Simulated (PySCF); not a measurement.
Excited states between 380 and 750 nm. Vertical TDDFT excitations of isolated species (PySCF; the level stands beside each; core orbitals frozen in the response), one conformer each, no solvent.

1. `CC(=O)n1cc(C)nn1`
2. `CC1=NN=C(C=O)N1C`
3. `Cc1nnn(C)c1C=O`
4. `C[C@H]1C=C1C[SiH3]`
5. `CC[SiH2]C(=O)/C=C\F`
6. `N#C[C@@H](F)C(N)=S`

Q: For which of them does the calculation put a singlet between 380 and 750 nm?

A: 5.

1. (B3LYP/def2-SVPD on a GFN2-xTB geometry) 286 nm (f 0.003); 257 nm (f 0.000); 250 nm (f 0.060); 199 nm (f 0.191); 192 nm (f 0.000).
2. (B3LYP/def2-SVPD on a GFN2-xTB geometry) 332 nm (f 0.001); 312 nm (f 0.000); 241 nm (f 0.347); 215 nm (f 0.026); 209 nm (f 0.001).
3. (CAM-B3LYP/def2-SVPD on a GFN2-xTB geometry) 312 nm (f 0.000); 254 nm (f 0.002); 237 nm (f 0.247); 213 nm (f 0.091); 187 nm (f 0.009).
4. (CAM-B3LYP/def2-SVPD on a GFN2-xTB geometry) 201 nm (f 0.205); 196 nm (f 0.004); 194 nm (f 0.014); 172 nm (f 0.024); 172 nm (f 0.003).
5. (PBE0/def2-SVPD on a GFN2-xTB geometry) 413 nm (f 0.001); 232 nm (f 0.001); 212 nm (f 0.251); 200 nm (f 0.000); 192 nm (f 0.009). S1 lies in the visible range (380 to 750 nm), at 413 nm, f = 0.0009; light of that wavelength is violet, and its complementary colour is yellow-green; a Tamm–Dancoff triplet lies at 516 nm, without intensity as long as spin–orbit coupling is left out.
6. (PBE0/def2-SVPD on a GFN2-xTB geometry) 375 nm (f 0.000); 251 nm (f 0.087); 228 nm (f 0.123); 211 nm (f 0.013); 201 nm (f 0.065). No computed singlet lies in the visible range (380 to 750 nm); the lowest, at 375 nm, stands 0.04 eV above its violet end (3.26 eV); a Tamm–Dancoff triplet lies at 421 nm, without intensity as long as spin–orbit coupling is left out.

Wall-clock times: TDDFT B3LYP/def2-SVPD (2 runs, 16 atoms), 45 to 50 s each; TDDFT PBE0/def2-SVPD (2 runs, 10 to 17 atoms), 20 s to 2 min each; TDDFT CAM-B3LYP/def2-SVPD (2 runs, 16 atoms), 67 s to 2.9 min each. They ran on one thread of various Arm Neoverse and Intel Xeon processors (where recorded). This isn't a like-for-like benchmark. Some hosts were shared, so the times are rough.
